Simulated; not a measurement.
Start from `CC[N](C)[AlH2]` and change one element to get `BN(C)CC`.

PBE0-D4/def2-TZVP geometries, multiplicity 1. Each molecule was computed in one conformer, which needn't be the lowest.

```tsv
property	`CC[N](C)[AlH2]`
HOMO–LUMO gap (ωB97M-V/def2-TZVPP) / eV	9.59
size of the dipole moment (B3LYP/def2-TZVPP) / D	1.25
ideal-gas entropy at 298 K and 1 bar (rigid rotor, harmonic PBE0-D4/def2-TZVP) / J/(mol·K)	347
HOMO–LUMO gap (B3LYP/def2-TZVPP) / eV	5.34
LUMO energy (B3LYP/def2-TZVPP) / eV	-0.93
HOMO energy (PBE0/def2-TZVPP) / eV	-6.47
```

(1) Give the same properties after the change, and the shifts. (Estimate.)

## Answers

(1) The program gave:
```csv
property,`BN(C)CC`,shift
HOMO–LUMO gap (ωB97M-V/def2-TZVPP) / eV,11.63,2.04
size of the dipole moment (B3LYP/def2-TZVPP) / D,1.98,0.73
"ideal-gas entropy at 298 K and 1 bar (rigid rotor, harmonic PBE0-D4/def2-TZVP) / J/(mol·K)",323,-24
HOMO–LUMO gap (B3LYP/def2-TZVPP) / eV,7.15,1.81
LUMO energy (B3LYP/def2-TZVPP) / eV,-0.03,0.90
HOMO energy (PBE0/def2-TZVPP) / eV,-7.39,-0.92
```

With PBE0 the HOMO falls by 0.92 eV and the LUMO rises by 0.94 eV, so the gap widens by about 1.86 eV. PBE moves the HOMO by -0.89 eV and ωB97M-V by -0.96 eV. Dipoles are sizes alone; their direction can turn.

B3LYP here is the variant with VWN-RPA as its local correlation; programs differ in this.

Positive LUMOs are unbound, so they and the gaps depend on the basis.

Wall times of runs on species here (15 atoms): PBE0-D4/def2-TZVPP single point (2 runs), 2.8 to 10 s each; B97M-V/def2-TZVPP single point (2 runs), 7.5 to 23 s each; wB97M-V/def2-TZVPP single point (2 runs), 9.5 to 30 s each; PBE0-D4/def2-TZVP relaxation (2 runs), 28 to 60 s each; PBE0-D4/def2-TZVP vibrational analysis (2 runs), 3 to 17 min each. They ran on 4 threads of Intel Xeon at 2.5 GHz (where recorded). Some hosts were shared, and the program was a development build.
